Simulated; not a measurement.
Reactions of AlFH4Si, SMILES `F[SiH2][AlH2]`.

Calculated with an electronic-structure code (gas phase, PBE0-D4/def2-TZVP geometries, no zero-point term in ΔE). CCSD(T)/CBS adds triple-zeta CCSD(T) − MP2 to the extrapolated MP2 energy (def2 sets, frozen cores). This one scheme is used for every species. Double bonds are as drawn, so ΔE can hold a change between cis and trans. Functionals use def2-TZVPP. B3LYP here is the variant with VWN-RPA as its local correlation; programs differ in this. def2 core potentials past Kr. For Br, Ga, Ge, Sn outer-core shells are correlated without core-valence functions, which leaves a few kJ/mol of doubt a bond. Scalar relativity is left out up to krypton. One conformer a species, not always the lowest. Close contacts that the SMILES don't draw, and that count in the energies: Cl···Al 2.53 Å in `[AlH2][SiH2][SiH2]Cl`.

```csv
reaction,B2PLYP (eV),ωB97X-V (eV),B3LYP-D4 (eV)
`F[SiH2][AlH2]` + CH₃NH₂ → `CN[SiH2][AlH2]` + H–F,0.95,0.92,0.90
`F[SiH2][AlH2]` + `F[CH]([SiH3])[SnH3]` → `F[CH]([AlH2])[SiH3]` + `F[SiH2][SnH3]`,-0.47,-0.45,-0.47
`F[SiH2][AlH2]` + `C=C(O)SS` → `F[SiH2]SS` + `C=[C](O)[AlH2]`,-1.01,-0.97,-0.95
`F[SiH2][AlH2]` + `C=C[NH][GaH2]` → `C=CN[SiH2][AlH2]` + `[F][GaH2]`,-0.10,-0.25,-0.14
`F[SiH2][AlH2]` + `FC#[C][GeH2][SiH3]` → `FC#[C][AlH2]` + `F[SiH2][GeH2][SiH3]`,-0.82,-0.77,-0.83
`F[SiH2][AlH2]` + `BN` → `BN[SiH2]F` + `[AlH3]`,-0.70,-0.67,-0.66
`F[SiH2][AlH2]` + `CCO` → `CC[O][AlH2]` + `F[SiH3]`,-1.63,-1.53,-1.58
`F[SiH2][AlH2]` + `O[SiH](O)/C=C\[SiH2]F` → `F[SiH2]/C=C\[SiH2]F` + `O[SiH](O)[AlH2]`,0.25,0.27,0.26
`F[SiH2][AlH2]` + `[OH][Sn]([Cl])([Cl])[Br]` → `O[SiH](F)[AlH2]` + `[Cl][SnH]([Cl])[Br]`,-0.93,-0.93,-0.93
`F[SiH2][AlH2]` + `[SiH3]CC[SiH2]Cl` → `[AlH2][SiH2][SiH2]Cl` + `FCC[SiH3]`,1.65,1.55,1.59
```

Task: Give the CCSD(T)/CBS values in the same order. (An estimate is asked.)

Result: Computed: 0.85, -0.43, -1.04, -0.10, -0.82, -0.70, -1.56, 0.27, -0.90, 1.65 eV.

Largest T1 diagnostic: 0.016, for `C=CN[SiH2][AlH2]`.

Wall-clock times of runs on species here (2 to 14 atoms): PBE0-D4/def2-TZVPP single point (31 runs), 0.15 to 5.5 s each on 2 to 4 threads, plus one NVIDIA H100 GPU for 3 of the runs; PBE0-D4/def2-TZVP vibrational analysis (24 runs), 1.2 s to 9.3 min each on 2 to 4 threads, plus one NVIDIA H100 GPU for one of the runs. They ran on various AMD EPYC, Arm Neoverse and Intel Xeon processors (where recorded). Some hosts and some GPUs were shared with other jobs. The program was a development build.
